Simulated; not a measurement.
A set of 12 reactions (substitution), with CCSD(T)/CBS values in kJ/mol:

```
                                                            reaction     ΔE
                                        `FCCI` + HCl → `ClCCI` + H–F  -27.9
         `O[Si@H](F)C[Si@H](O)F` + HCl → `O[SiH](F)CCl` + `O[SiH2]F`  107.8
                       `CC1C=N1` + `C=C(O)O` → `C=C(O)OC` + `C1=NC1`   52.2
              `Br[C]1=[CH][AlH]1` + `BS` → `BS[C]1=[CH][AlH]1` + HBr  -17.4
        `CCCOC(=O)OC` + `[F][Sn][SH]` → `C[S][Sn][F]` + `CCOC(=O)OC`   12.4
                         `Oc1cccc(O)c1` + NH₃ → `Nc1cccc(O)c1` + H₂O  -17.3
`COB(O)F` + `[NH2][Y]([NH2])[OH]` → `C[O][Y]([NH2])[NH2]` + `OB(O)F`    0.2
                        `C[SiH](F)CN` + `OCS` → `NCSCO` + `C[SiH2]F`   13.1
   `C[SiH2]OB[SiH3]` + `CC(=N)BO` → `C/N=C(\C)BO` + `[SiH3]BO[SiH3]`   72.7
             `NC(O)N[SiH3]` + `O[SiH3]` → `NC(O)O[SiH3]` + `N[SiH3]`   -3.0
                          `ClC(Cl)=[Se]` + H–F → `FC(Cl)=[Se]` + HCl    9.8
                             `COCC=N` + `N=C=N` → `COCN=C=N` + `C=N`   27.0
```

Gas-phase electronic energies from the program, PBE0-D4/def2-TZVP geometries. CCSD(T)/CBS adds triple-zeta CCSD(T) − MP2 to the extrapolated MP2 energy (def2 sets, frozen cores). This one scheme is used for every species. Functionals use def2-TZVPP. def2 core potentials past Kr. For Br, I, Se, Sn, Y outer-core shells are correlated without core-valence functions, which leaves a few kJ/mol of doubt a bond. Scalar relativity is left out up to krypton. Each species was taken in one conformer, which may not be the lowest.

(1) Give the mean, mean absolute and largest difference (level minus CCSD(T)/CBS, kJ/mol) for: PBE0-D4, ωB97X-V, ωB97M-V, B2PLYP, PBE, r2SCAN, PBE0, HF/def2-TZVPP, MP2/def2-TZVPP, CCSD/def2-TZVPP, HF/def2-QZVPP, MP2/def2-QZVPP, SCS-MP2/def2-QZVPP, HF/CBS(def2). (Estimate.)

The largest T1 diagnostic in the set is 0.017, for `N=C=N` (customary mark 0.02).

CCSD(T)/CBS is a level of theory with its own doubt, and the functionals carry their triple-zeta basis error, so these figures describe this set and don't rank the functionals.

Answers

(1) Computed: 
| level | mean | mean absolute | largest |
| --- | --- | --- | --- |
| PBE0-D4 | -0.6 | 2.6 | -10.4 |
| ωB97X-V | -0.8 | 4.7 | -20.8 |
| ωB97M-V | 0.4 | 4.2 | -18.0 |
| B2PLYP | -1.2 | 4.2 | -11.8 |
| PBE | -1.5 | 5.2 | -13.9 |
| r2SCAN | -0.7 | 4.7 | -17.9 |
| PBE0 | -0.6 | 3.7 | -13.9 |
| HF/def2-TZVPP | -2.0 | 9.5 | -31.6 |
| MP2/def2-TZVPP | 0.2 | 2.3 | 6.2 |
| CCSD/def2-TZVPP | 0.6 | 3.8 | -12.1 |
| HF/def2-QZVPP | -2.1 | 9.5 | -31.5 |
| MP2/def2-QZVPP | 0.1 | 3.1 | 11.0 |
| SCS-MP2/def2-QZVPP | -0.7 | 1.8 | -5.6 |
| HF/CBS(def2) | -2.1 | 9.6 | -31.5 |

Wall times of runs on species here (2 to 18 atoms): PBE0-D4/def2-TZVPP single point (45 runs), 0.15 to 8.5 s each on 2 to 4 threads, plus one NVIDIA H100 GPU for 5 of the runs; wB97M-V/def2-TZVPP single point (45 runs), 0.55 to 37 s each on 2 to 4 threads, plus one NVIDIA H100 GPU for 5 of the runs; PBE0-D4/def2-TZVP relaxation (45 runs), 0.65 s to 3.3 min each on 2 to 4 threads, plus one NVIDIA H100 GPU for 6 of the runs; PBE0-D4/def2-TZVP vibrational analysis (34 runs), 0.8 s to 7 min each on 2 to 4 threads, plus one NVIDIA H100 GPU for 2 of the runs. They ran on various AMD EPYC, Arm Neoverse and Intel Xeon processors (where recorded). Some hosts and some GPUs were shared, so the times are rough. The program was a development build.
